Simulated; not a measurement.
Ligand exchange: C4H3F3 + C2H4Si → C4H4F2 + C2H3FSi

Gas-phase species: C4H3F3 `FC1=CCC1(F)F`, singlet; C2H4Si (ethynylsilane) `C#C[SiH3]`, singlet; C4H4F2 `FC1(F)C=CC1`, singlet; C2H3FSi `C#C[SiH2]F`, singlet. The partners trade F for H: C–F and Si–H bonds give way to C–H and Si–F.

Shapes, held fixed at every level: PBE0-D4/def2-TZVP. Programs: an electronic-structure code. The zero-point and thermal change to 298 K, harmonic and unscaled (PBE0-D4/def2-TZVP), is +7.0 kJ/mol.

```csv
level,kind,ΔH(298 K) (kJ/mol),less CCSD(T)/CBS estimate
SPW92/def2-TZVPP,LDA,-173.2,+36.2
B3LYP-D4/def2-TZVPP,global hybrid,-196.1,+13.3
PBE0-D4/def2-TZVPP,global hybrid,-187.2,+22.2
wB97M-V/def2-TZVPP,range-separated hybrid,-198.5,+10.9
CCSD(T)/def2-SVP,coupled cluster or CI,-177.2,+32.2
CCSD/def2-SVP,coupled cluster or CI,-180.6,+28.8
CCSD/def2-TZVPP,coupled cluster or CI,-204.9,+4.5
CCSD(T)/CBS estimate,coupled cluster or CI,-209.4,0.0
```

The highest level, CCSD(T)/CBS estimate, gives ΔH(298 K) = -209.4 kJ/mol; the levels span -209.4 to -173.2. The column of differences is taken from that level and isn't an error. No measured value is set beside it here. The CBS estimate extrapolates MP2 from def2-TZVPP and def2-QZVPP and adds CCSD(T) − MP2 in the triple-zeta set, cores frozen. CCSD(T)/CBS estimate lies outside the range of the other correlated levels here, so it shouldn't be taken on trust.

Cost: 32 timed runs behind this (inputs of 7 to 10 atoms) needed 0.45 s to 5.6 min of wall time each (median 5.4 s), on 2 to 4 threads of Arm Neoverse V1 (where recorded), plus one NVIDIA H100 GPU for one of the runs. Some hosts and some GPUs were shared, and the program was a development build.
